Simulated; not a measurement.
Steps of a relaxation of C₂H₅BBrF with RKS PBE-D4/def2-SVP.

```sh
$ dft run in.yaml --threads 4 --pin off --events-out ev --progress --plain --max-ram 10444MiB
```

```yaml
crystal:
  periodic: [false, false, false]
  atoms:
    - {symbol: B, position_ang: [-1.101400, 0.643100, 0.596100]}
    - {symbol: C, position_ang: [0.364200, 0.296800, 0.292400]}
    - {symbol: C, position_ang: [0.418000, -0.902200, -0.656300]}
    - {symbol: F, position_ang: [1.068500, 0.006200, 1.484700]}
    - {symbol: Br, position_ang: [1.261700, 1.813500, -0.528300]}
    - {symbol: H, position_ang: [-1.865200, 1.011000, -0.306300]}
    - {symbol: H, position_ang: [-1.542300, 0.672000, 1.692800]}
    - {symbol: H, position_ang: [0.005700, -0.661200, -1.624300]}
    - {symbol: H, position_ang: [1.518900, -1.145000, -0.785700]}
    - {symbol: H, position_ang: [-0.044800, -1.785200, -0.162200]}
basis:
  gaussian: {orbitals: def2-SVP}
hamiltonian: {xc: pbe, dispersion: d4}
relax: {f_tol: 0.03, max_steps: 200}
```

Positions (Å) and forces (eV/Å) along the path, 12 of 12 steps:

```xyz
10
step=1 energy=-75564.3045 eV
B    -1.101    0.643    0.596   -1.031    1.444   -0.853
C     0.364    0.297    0.292    0.538   -1.174    0.685
C     0.418   -0.902   -0.656    1.845   -0.314    1.161
F     1.069    0.006    1.485   -0.254   -0.092   -0.769
Br    1.262    1.813   -0.528    0.029    0.618   -0.195
H    -1.865    1.011   -0.306    0.406   -0.395    0.179
H    -1.542    0.672    1.693   -0.144   -0.225    0.782
H     0.006   -0.661   -1.624   -0.537    0.045   -0.702
H     1.519   -1.145   -0.786   -0.697    0.010   -0.038
H    -0.045   -1.785   -0.162   -0.155    0.084   -0.249
10
step=2 energy=-75564.4405 eV
B    -1.083    0.786    0.603   -0.768   -0.657   -0.495
C     0.369    0.285    0.299    0.191   -0.937    0.676
C     0.445   -0.917   -0.644    0.660    0.159    0.294
F     1.081   -0.032    1.465   -0.236    0.151   -0.508
Br    1.215    1.870   -0.504    0.092    0.482   -0.129
H    -1.853    0.967   -0.346    0.424    0.224    0.315
H    -1.557    0.648    1.715    0.208    0.451    0.084
H    -0.005   -0.680   -1.616   -0.197   -0.051   -0.200
H     1.520   -1.188   -0.800   -0.275    0.094    0.028
H    -0.049   -1.791   -0.171   -0.098    0.084   -0.065
10
step=3 energy=-75564.5492 eV
B    -1.101    0.756    0.595   -0.281   -0.092    0.060
C     0.359    0.251    0.307    0.052   -0.837    0.412
C     0.468   -0.933   -0.649    0.261    0.278    0.022
F     1.078   -0.055    1.459   -0.212    0.143   -0.367
Br    1.158    1.904   -0.477   -0.064    0.210    0.000
H    -1.837    0.998   -0.348    0.163    0.016    0.101
H    -1.544    0.735    1.738    0.216    0.268   -0.215
H    -0.001   -0.702   -1.623   -0.039   -0.043   -0.001
H     1.536   -1.194   -0.809   -0.054    0.033   -0.004
H    -0.032   -1.811   -0.191   -0.042    0.022   -0.009
10
step=4 energy=-75564.6696 eV
B    -1.112    0.762    0.590    0.359    0.308    0.733
C     0.329    0.161    0.332   -0.289   -0.475   -0.015
C     0.509   -0.967   -0.668   -0.330    0.314   -0.124
F     1.060   -0.107    1.457   -0.078   -0.012   -0.056
Br    1.008    1.945   -0.406   -0.182    0.018    0.127
H    -1.806    1.028   -0.356   -0.187   -0.153   -0.154
H    -1.500    0.923    1.765    0.294    0.066   -0.697
H     0.007   -0.739   -1.635    0.146    0.006    0.199
H     1.573   -1.193   -0.838    0.199   -0.023   -0.032
H     0.015   -1.864   -0.239    0.069   -0.050    0.019
10
step=5 energy=-75564.7985 eV
B    -1.090    0.802    0.580    0.557    0.450    0.875
C     0.302    0.077    0.353   -0.573   -0.217    0.004
C     0.530   -0.996   -0.684   -0.327    0.267   -0.078
F     1.039   -0.170    1.463    0.016   -0.099    0.030
Br    0.853    1.976   -0.316   -0.140   -0.005    0.120
H    -1.794    1.014   -0.370   -0.289   -0.240   -0.155
H    -1.430    1.103    1.757    0.342   -0.118   -0.935
H     0.012   -0.756   -1.638    0.143    0.022    0.174
H     1.601   -1.183   -0.863    0.166   -0.033   -0.027
H     0.060   -1.919   -0.279    0.107   -0.026   -0.008
10
step=6 energy=-75564.9352 eV
B    -1.050    0.861    0.563    0.281    0.353    0.654
C     0.264   -0.002    0.383   -0.427    0.034    0.133
C     0.537   -1.010   -0.696   -0.104    0.093    0.066
F     1.016   -0.241    1.476   -0.053   -0.125   -0.036
Br    0.733    1.996   -0.233    0.024    0.115   -0.049
H    -1.818    0.950   -0.374   -0.087   -0.209    0.101
H    -1.338    1.271    1.718    0.237   -0.297   -0.879
H     0.016   -0.750   -1.636    0.042    0.032    0.056
H     1.619   -1.160   -0.877   -0.002    0.000    0.020
H     0.103   -1.965   -0.320    0.088    0.004   -0.066
10
step=7 energy=-75564.9721 eV
B    -1.008    0.912    0.552   -0.075    0.047   -0.030
C     0.227   -0.069    0.419   -0.247    0.330    0.188
C     0.532   -1.014   -0.698    0.175   -0.067    0.199
F     0.965   -0.331    1.504   -0.051    0.006   -0.159
Br    0.703    2.068   -0.222   -0.094   -0.234   -0.057
H    -1.864    0.838   -0.351    0.421    0.092    0.464
H    -1.253    1.396    1.667    0.043   -0.342   -0.500
H     0.019   -0.719   -1.626   -0.058    0.035   -0.068
H     1.626   -1.126   -0.874   -0.175    0.010    0.058
H     0.137   -2.006   -0.367    0.060    0.123   -0.095
10
step=8 energy=-75564.9047 eV rejected
B    -1.009    0.902    0.546    0.005    0.038    0.224
C     0.206   -0.054    0.456   -0.005   -0.025   -0.774
C     0.518   -0.951   -0.668   -0.143   -0.870   -0.549
F     0.950   -0.389    1.492    0.223    0.231    0.945
Br    0.757    1.917   -0.342   -0.092    0.433    0.265
H    -1.837    0.840   -0.333   -0.062    0.004   -0.082
H    -1.256    1.339    1.638   -0.076    0.285    0.162
H    -0.018   -0.670   -1.591    0.101    0.038   -0.034
H     1.609   -1.021   -0.827    0.051   -0.040   -0.136
H     0.165   -1.962   -0.368   -0.002   -0.092   -0.022
10
step=9 energy=-75565.0042 eV
B    -1.003    0.912    0.550    0.022   -0.037    0.153
C     0.225   -0.056    0.425   -0.184    0.010   -0.038
C     0.528   -1.002   -0.690    0.022   -0.076    0.001
F     0.964   -0.331    1.503    0.029    0.053    0.062
Br    0.693    2.017   -0.249    0.108    0.082   -0.057
H    -1.835    0.857   -0.334   -0.009   -0.002    0.021
H    -1.260    1.368    1.651    0.007   -0.087   -0.116
H     0.014   -0.710   -1.621    0.006    0.027   -0.004
H     1.618   -1.107   -0.860   -0.010   -0.009   -0.011
H     0.141   -1.998   -0.373    0.008    0.038   -0.012
10
step=10 energy=-75565.0057 eV
B    -1.006    0.915    0.553   -0.028   -0.044    0.011
C     0.210   -0.058    0.418    0.064    0.060   -0.050
C     0.531   -1.008   -0.691   -0.030   -0.039    0.011
F     0.954   -0.306    1.497    0.051   -0.080    0.096
Br    0.697    2.018   -0.261    0.000    0.052   -0.039
H    -1.849    0.869   -0.321   -0.010    0.023    0.014
H    -1.245    1.350    1.662   -0.020   -0.008   -0.050
H     0.034   -0.712   -1.631   -0.003    0.009    0.008
H     1.623   -1.117   -0.843   -0.017    0.011    0.010
H     0.136   -2.002   -0.381   -0.007    0.015   -0.011
10
step=11 energy=-75565.0070 eV
B    -1.006    0.908    0.553    0.056   -0.007    0.011
C     0.223   -0.050    0.420   -0.044   -0.026   -0.013
C     0.529   -1.005   -0.689    0.009    0.008   -0.008
F     0.960   -0.315    1.503    0.020    0.026    0.003
Br    0.706    2.025   -0.267   -0.036   -0.036    0.031
H    -1.845    0.862   -0.324   -0.011    0.004   -0.019
H    -1.259    1.343    1.657    0.004    0.018   -0.011
H     0.028   -0.706   -1.626    0.005    0.010    0.006
H     1.619   -1.119   -0.848    0.003   -0.007   -0.005
H     0.129   -1.995   -0.377   -0.007    0.010    0.004
10
step=12 energy=-75565.0076 eV
B    -1.005    0.906    0.554    0.015   -0.007   -0.014
C     0.224   -0.053    0.422   -0.007    0.009    0.015
C     0.531   -1.005   -0.688   -0.014   -0.003   -0.008
F     0.966   -0.308    1.504    0.009   -0.002   -0.008
Br    0.695    2.024   -0.267    0.001    0.000    0.002
H    -1.845    0.854   -0.322   -0.004    0.000    0.001
H    -1.256    1.349    1.655   -0.005    0.000    0.005
H     0.037   -0.695   -1.625   -0.005    0.006   -0.014
H     1.619   -1.131   -0.845    0.017    0.005    0.010
H     0.117   -1.992   -0.385   -0.006   -0.007    0.010
```

Hardware: 4 threads of an Intel Xeon Platinum 8488C on a shared host. Wall time 11 s, peak host memory 0.2 GiB.
